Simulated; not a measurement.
Species: the seaborgium ion Sg4+. Configuration: [Hg] 5f14 6p5 6d3 (not the ground configuration). Method: scalar-relativistic Kohn-Sham, PBE, spin-polarised, spherical densities, finite nucleus; open shells are filled with parallel spins first (spin-orbit coupling, left out, can overturn this in heavy ions); Fermi nuclear charge, rms radius 5.97 fm (estimated from 0.836 A^(1/3) + 0.57 fm); computed with a radial shooting solver on a logarithmic mesh with Libxc functionals.

Normalised radial functions P(r) = r R(r), r in bohr:

```
   r/bohr * 6d up (the largest magnitude, 0.85, reaches the edge; | marks zero)
 0.002559                             *
 0.003467                             *
 0.004737                             *
  0.00642                             *
 0.008701                             *
  0.01189                             *
  0.01611                             |*
  0.02183                             |*
  0.02983                             | *
  0.04042                             |   *
  0.05479                             |     *
  0.07485                             |     *
   0.1014                             |   *
   0.1375                           * |
   0.1878                     *       |
   0.2545                      *      |
   0.3477                             | *
   0.4713                             |           *
   0.6387                             |         *
   0.8726                        *    |
    1.183        *                    |
    1.603  *                          |
    2.189        *                    |
    2.967                  *          |
    4.022                          *  |
    5.494                            *|
    7.446                             *
```

6d up: eigenvalue -42.737 eV, 3 radial nodes at r = 0.128, 0.329, 0.797 bohr, <r> = 1.84 bohr, 90 % of the charge inside 2.69 bohr.

Run time: the run behind this took 0.37 s (wall time) on one thread (processor not recorded).
